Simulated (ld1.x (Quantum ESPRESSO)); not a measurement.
# Logarithmic derivatives: U (Z = 92), ultrasoft

- Element: U
- Generator: ld1.x (Quantum ESPRESSO) 7.5
- Type: ultrasoft
- Functional: PBE
- Relativity: scalar-relativistic
- Frozen core: [Xe] 4f14 5d10
- Valence charge: 14
- Reference configuration: 5f4 6s2 6p6 6d0 7s2 7p0
- Partial waves: 6s (bound): rcut 2.35, rcutus 2.65 bohr; 7s (bound): rcut 2.35, rcutus 2.65 bohr; 6p (bound): rcut 2.40, rcutus 2.80 bohr; 7p (bound, empty): rcut 2.40, rcutus 2.80 bohr; 6d (bound, empty): rcut 2.80, rcutus 3.30 bohr; 6d channel at 2.2 Ry: rcut 2.80, rcutus 3.30 bohr; 5f (bound): rcut 1.65, rcutus 2.10 bohr; 5f channel at 2.55 Ry: rcut 1.65, rcutus 2.10 bohr
- Local potential: all-electron potential smoothed inside 2.00 bohr (lloc = -1)
- Core correction: a·sin(br)/r model core inside 2.10 bohr
- Augmentation charge: PSQ, inside the norm-conserving radii

The phase is arctan(r·u′/u) with u = r·R(r), unwrapped; energies in Ry, scanned from -5 to 5 Ry. A pole is an energy at which the radial function vanishes at the test radius. The pseudo phase is shifted by a multiple of π to meet the all-electron one at the reference energy, and phase errors are pseudo minus all-electron; the curves can meet again beyond the range given. Levels narrower than the energy grid can be missing from the lists of poles.

Question: For each channel, where are the poles, and over which energies does the pseudopotential scatter like the atom?

Answer:

```csv
channel,radius (bohr),reference energy (Ry),"poles, all-electron","poles, pseudo",unbroken range about the reference energy with phases within 0.05 rad,phase error 1 Ry above the reference energy (rad)
s,3.61,-0.28,"-3.32, 1.12","-3.32, 1.12, 2.83",below 2.4,-0.000
p,3.61,-0.08,"-1.49, 2.36","-1.49, 2.28",below 3.5,-0.006
d,3.61,-0.12,"0.44, 4.33","0.43, 3.99",below 4.3,-0.003
f,3.61,-0.06,"0.01, 2.72","0.01, 2.73",below 4.3,+0.008
```

The ghost test of this file was not conclusive. Its overlap operator is not positive definite in a basis up to 400 Ry (lowest eigenvalue p -0.03), so the file is unfit for use: the generalised eigenproblem breaks down once the basis is large enough, and its test numbers describe a broken file.

Phases in the f channel:

| E (Ry) | all-electron | pseudo |
| --- | --- | --- |
| -5.00 | 1.452 | 1.452 |
| -4.74 | 1.448 | 1.448 |
| -4.48 | 1.445 | 1.445 |
| -4.22 | 1.442 | 1.442 |
| -3.96 | 1.438 | 1.438 |
| -3.70 | 1.434 | 1.434 |
| -3.44 | 1.429 | 1.429 |
| -3.18 | 1.424 | 1.424 |
| -2.92 | 1.419 | 1.419 |
| -2.66 | 1.412 | 1.412 |
| -2.40 | 1.405 | 1.405 |
| -2.14 | 1.397 | 1.397 |
| -1.88 | 1.387 | 1.387 |
| -1.62 | 1.375 | 1.375 |
| -1.36 | 1.361 | 1.361 |
| -1.10 | 1.343 | 1.343 |
| -0.84 | 1.317 | 1.318 |
| -0.58 | 1.278 | 1.278 |
| -0.32 | 1.187 | 1.187 |
| -0.06 | -1.066 | -1.065 |
| 0.20 | -1.812 | -1.812 |
| 0.46 | -1.939 | -1.938 |
| 0.72 | -2.104 | -2.100 |
| 0.98 | -2.459 | -2.450 |
| 1.24 | -3.335 | -3.318 |
| 1.50 | -4.113 | -4.106 |
| 1.76 | -4.411 | -4.409 |
| 2.02 | -4.547 | -4.546 |
| 2.28 | -4.627 | -4.626 |
| 2.54 | -4.681 | -4.681 |
| 2.80 | -4.725 | -4.724 |
| 3.06 | -4.763 | -4.762 |
| 3.32 | -4.803 | -4.801 |
| 3.58 | -4.848 | -4.844 |
| 3.84 | -4.908 | -4.899 |
| 4.10 | -5.004 | -4.984 |
| 4.36 | -5.205 | -5.141 |
| 4.62 | -5.830 | -5.551 |
| 4.88 | -7.016 | -6.631 |

The calculation behind this took 3.1 s on one thread (processor not recorded).
